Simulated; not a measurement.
The gradient vanishes at this geometry of C2H6F2Si (point group C2v).

```xyz
11

C      1.4833    -0.5658    -0.1923
Si     0.0497     0.5947    -0.2520
C     -1.5341    -0.0417     0.4497
F      0.4463     1.9360     0.5170
F     -0.1993     1.0210    -1.7699
H      1.2691    -1.4798    -0.7515
H      2.3699    -0.1002    -0.6289
H      1.7178    -0.8439     0.8380
H     -2.3187     0.7142     0.3688
H     -1.8664    -0.9351    -0.0842
H     -1.4177    -0.2992     1.5052
```
Charge 0, spin multiplicity 1.

**Question.** Minimum or saddle, according to PBE0/def2-TZVP, restricted as run?

**Answer.** Minimum. Harmonic wavenumbers (cm⁻¹): 131, 146, 191, 209, 249, 321 (the lowest ones).
